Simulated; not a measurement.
The nuclear charge of neutral curium is varied continuously with 96 electrons held in [Rn] 5f7 6d1 7s2. Method: scalar-relativistic Kohn-Sham, PBE, spin-polarised, spherical densities, point nucleus; open shells are filled with parallel spins first (spin-orbit coupling, left out, can overturn this in heavy ions); computed with a radial shooting solver on a logarithmic mesh with Libxc functionals. By the Hellmann-Feynman theorem dE/dZ = E(electron-nucleus)/Z, the electronic potential at the nucleus. The scalar-relativistic energy here is not variational (the density holds large components alone), so the two differ by a part that grows with Z.

Z,E (hartree),E(electron-nucleus)/Z (hartree),HOMO,e(HOMO) (eV),<r> HOMO (bohr)
95.75,-31015.6296,-827.084,6d,-0.859,3.356
96,-31225.9361,-830.900,6d,-2.447,3.061
96.25,-31437.2336,-834.724,6d,-4.235,2.864
96.5,-31649.5248,-838.558,6d,-6.185,2.716
96.75,-31862.8132,-842.405,6d,-8.276,2.597
97,-32077.1021,-846.263,6d,-10.494,2.498

The central difference of E at Z = 96 is -843.208 hartree, to compare with the third column; the second derivative is -15.9 hartree.

Run times: 6 timed runs behind this took 0.4 to 0.42 s of wall time each (median 0.41 s), on one thread (processor not recorded).
